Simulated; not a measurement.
Results of a calculation; reference values are marked as such.
Cm III, configuration [Rn] 5f(5/2: 6, 7/2: 1) 7p(1/2: 1, 3/2: 0) (not the ground configuration).

Level of theory: Dirac Kohn-Sham, relativistic LDA (MacDonald-Vosko exchange, VWN5 correlation), spin-unpolarised, spherical densities, finite nucleus; Fermi nuclear charge, rms radius 5.8153 fm (a radial shooting solver on a logarithmic mesh with Libxc functionals).

Energy parts (eV):
part                       energy
total                  -850194.54
kinetic                1059602.47
electron-nucleus      -2212097.67
Hartree                 313785.65
exchange-correlation    -11484.99

Orbitals (lengths in bohr, moments of r in powers of bohr; r(90%) holds 90 % of the orbital's charge):
[
 {"orbital": "1s1/2", "occ.": "2", "eigenvalue (eV)": "-127343.7", "<1/r>": "131.6", "r(90%)": "0.0240", "small-component weight": "1.39e-01"},
 {"orbital": "2s1/2", "occ.": "2", "eigenvalue (eV)": "-24213.01", "<1/r>": "33.60", "r(90%)": "0.0844", "small-component weight": "3.32e-02"},
 {"orbital": "2p1/2", "occ.": "2", "eigenvalue (eV)": "-23419.02", "<1/r>": "33.59", "r(90%)": "0.0728", "small-component weight": "3.34e-02"},
 {"orbital": "2p3/2", "occ.": "4", "eigenvalue (eV)": "-18758.17", "<1/r>": "23.86", "r(90%)": "0.0870", "small-component weight": "2.78e-02"},
 {"orbital": "3s1/2", "occ.": "2", "eigenvalue (eV)": "-6215.156", "<1/r>": "12.18", "r(90%)": "0.205", "small-component weight": "1.15e-02"},
 {"orbital": "3p1/2", "occ.": "2", "eigenvalue (eV)": "-5846.135", "<1/r>": "12.10", "r(90%)": "0.197", "small-component weight": "1.15e-02"},
 {"orbital": "3p3/2", "occ.": "4", "eigenvalue (eV)": "-4758.682", "<1/r>": "9.519", "r(90%)": "0.223", "small-component weight": "9.79e-03"},
 {"orbital": "3d3/2", "occ.": "4", "eigenvalue (eV)": "-4171.839", "<1/r>": "9.431", "r(90%)": "0.199", "small-component weight": "9.70e-03"},
 {"orbital": "3d5/2", "occ.": "6", "eigenvalue (eV)": "-3955.112", "<1/r>": "8.930", "r(90%)": "0.206", "small-component weight": "9.30e-03"},
 {"orbital": "4s1/2", "occ.": "2", "eigenvalue (eV)": "-1636.449", "<1/r>": "5.236", "r(90%)": "0.430", "small-component weight": "4.24e-03"},
 {"orbital": "4p1/2", "occ.": "2", "eigenvalue (eV)": "-1466.409", "<1/r>": "5.131", "r(90%)": "0.431", "small-component weight": "4.15e-03"},
 {"orbital": "4p3/2", "occ.": "4", "eigenvalue (eV)": "-1176.310", "<1/r>": "4.239", "r(90%)": "0.483", "small-component weight": "3.50e-03"},
 {"orbital": "4d3/2", "occ.": "4", "eigenvalue (eV)": "-904.8415", "<1/r>": "4.069", "r(90%)": "0.487", "small-component weight": "3.29e-03"},
 {"orbital": "4d5/2", "occ.": "6", "eigenvalue (eV)": "-851.9284", "<1/r>": "3.892", "r(90%)": "0.503", "small-component weight": "3.14e-03"},
 {"orbital": "4f5/2", "occ.": "6", "eigenvalue (eV)": "-492.6034", "<1/r>": "3.645", "r(90%)": "0.502", "small-component weight": "2.81e-03"},
 {"orbital": "4f7/2", "occ.": "8", "eigenvalue (eV)": "-478.2495", "<1/r>": "3.579", "r(90%)": "0.509", "small-component weight": "2.74e-03"},
 {"orbital": "5s1/2", "occ.": "2", "eigenvalue (eV)": "-385.4942", "<1/r>": "2.361", "r(90%)": "0.869", "small-component weight": "1.43e-03"},
 {"orbital": "5p1/2", "occ.": "2", "eigenvalue (eV)": "-316.8305", "<1/r>": "2.251", "r(90%)": "0.905", "small-component weight": "1.33e-03"},
 {"orbital": "5p3/2", "occ.": "4", "eigenvalue (eV)": "-244.0869", "<1/r>": "1.913", "r(90%)": "1.02", "small-component weight": "1.10e-03"},
 {"orbital": "5d3/2", "occ.": "4", "eigenvalue (eV)": "-142.9516", "<1/r>": "1.695", "r(90%)": "1.15", "small-component weight": "8.94e-04"},
 {"orbital": "5d5/2", "occ.": "6", "eigenvalue (eV)": "-132.0308", "<1/r>": "1.625", "r(90%)": "1.19", "small-component weight": "8.42e-04"},
 {"orbital": "5f5/2", "occ.": "6", "eigenvalue (eV)": "-23.9035", "<1/r>": "1.112", "r(90%)": "1.91", "small-component weight": "4.25e-04"},
 {"orbital": "5f7/2", "occ.": "1", "eigenvalue (eV)": "-22.4920", "<1/r>": "1.082", "r(90%)": "1.97", "small-component weight": "4.05e-04"},
 {"orbital": "6s1/2", "occ.": "2", "eigenvalue (eV)": "-71.7866", "<1/r>": "0.9940", "r(90%)": "1.92", "small-component weight": "3.51e-04"},
 {"orbital": "6p1/2", "occ.": "2", "eigenvalue (eV)": "-51.3435", "<1/r>": "0.8854", "r(90%)": "2.15", "small-component weight": "2.84e-04"},
 {"orbital": "6p3/2", "occ.": "4", "eigenvalue (eV)": "-39.3675", "<1/r>": "0.7441", "r(90%)": "2.50", "small-component weight": "2.11e-04"},
 {"orbital": "7p1/2", "occ.": "1", "eigenvalue (eV)": "-13.0951", "<1/r>": "0.3299", "r(90%)": "5.43", "small-component weight": "4.60e-05"},
 {"orbital": "7p3/2", "occ.": "0", "eigenvalue (eV)": "-11.3878", "<1/r>": "0.2926", "r(90%)": "6.05", "small-component weight": "3.81e-05"}
]

The highest occupied level is 7p1/2 at -13.095 eV. The electron density at the nucleus is 8.509e+06 e/bohr^3.

The run behind this took 0.21 s of wall time on one thread (processor not recorded).
